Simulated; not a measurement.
Worked example: BH(CH3)(OH) + Zr(CH3)3(OH) → BH(OH)2 + Zr(CH3)4

Gas-phase species: BH(CH3)(OH), singlet; Zr(CH3)3(OH), singlet; BH(OH)2, singlet; Zr(CH3)4, singlet. The partners trade CH3 for OH: B–CH3 and Zr–OH bonds give way to B–OH and Zr–CH3.

Shapes, held fixed at every level: PBE0-D4/def2-TZVP. Flexible molecules stand in one conformer, not always the lowest. Programs: an electronic-structure code. Electronic energies: no zero-point or thermal term.

At CCSD(T)/def2-TZVPP; 1 Eh = 2625.50 kJ/mol:

| species | energy (Eh) |
| --- | --- |
| BH(CH3)(OH) | -141.011734 |
| Zr(CH3)3(OH) | -242.197257 |
| BH(OH)2 | -176.960034 |
| Zr(CH3)4 | -206.224656 |

Task: Work out ΔE of the reaction at this level.

Result: 
1. Products less reactants: (-176.960034) + (-206.224656) − [(-141.011734) + (-242.197257)] = 0.024301 Eh = +63.8 kJ/mol.

Other levels give +59.4 (SPW92/def2-TZVPP) to +77.7 kJ/mol (HF/def2-SVP). No measured value is set beside it here. For atoms past krypton def2 sets carry core potentials with scalar relativity. Outer-core shells of Zr are correlated, in sets that cover them unevenly.

Run times: 30 timed runs behind this (inputs of 6 to 17 atoms) took 0.6 to 39 s of wall time each (median 3.1 s), on 2 threads of AMD EPYC 7R13 (where recorded), plus one NVIDIA H100 GPU for 14 of the runs. Some hosts and some GPUs were shared, so the times are rough. The program was a development build.
